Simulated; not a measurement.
Reactions of `F[SiH]1CC1Cl`.

Calculated with an electronic-structure code (gas phase, PBE0-D4/def2-TZVP geometries, no zero-point term in ΔE). CCSD(T)/CBS adds triple-zeta CCSD(T) − MP2 to the extrapolated MP2 energy (def2 sets, frozen cores). This one scheme is used for every species, atoms too. Functionals use def2-TZVPP. No spin–orbit coupling; open shells (•) take unrestricted orbitals. Spin–orbit coupling would lower the free atoms: a little for C, Cl, F, Si.

| reaction | ωB97M-V (kcal/mol) | ωB97X-V (kcal/mol) | MP2/CBS(def2) (kcal/mol) |
| --- | --- | --- | --- |
| `F[Si@H]1C[C@@H]1Cl` + H₂ → `ClC1C[SiH2]1` + H–F | 25.2 | 25.1 | 24.9 |
| `F[Si@H]1C[C@@H]1Cl` + H–F → `F[C@H]1C[Si@@H]1F` + HCl | 6.8 | 6.3 | 12.7 |
| `F[Si@H]1C[C@@H]1Cl` → `F[C@H]1[SiH2][C@@H]1Cl` | 53.6 | 52.8 | 58.1 |
| `F[Si@H]1C[C@@H]1Cl` + CH₄ → `C[Si@H]1C[C@H]1Cl` + H–F | 29.8 | 30.2 | 28.2 |
| `F[Si@H]1C[C@@H]1Cl` + H₂ → `F[SiH]1CC1` + HCl | -21.0 | -20.9 | -19.8 |
| `F[Si@H]1C[C@@H]1Cl` → `F[C@H]1C[Si@@H]1Cl` | 14.6 | 14.3 | 18.2 |
| `F[Si@H]1C[C@@H]1Cl` → 2 C• + Cl• + F• + 4 H• + Si• | 801.5 | 801.6 | 819.3 |

**Question.** Give the CCSD(T)/CBS values in the same order. (An estimate is asked.)

**Answer.** The program gave: 24.0, 9.7, 55.3, 28.7, -21.0, 16.5, 798.4 kcal/mol.

Largest T1 diagnostic: 0.012, for `F[C@H]1[SiH2][C@@H]1Cl`.

Wall-clock times of runs on species here (2 to 12 atoms): PBE0-D4/def2-TZVPP single point (11 runs), 0.05 to 4 s each; PBE0-D4/def2-TZVP vibrational analysis (8 runs), 0.15 s to 3 min each. They ran on 2 to 4 threads of various Arm Neoverse and Intel Xeon processors (where recorded). Some hosts were shared, so the times are rough. The program was a development build.
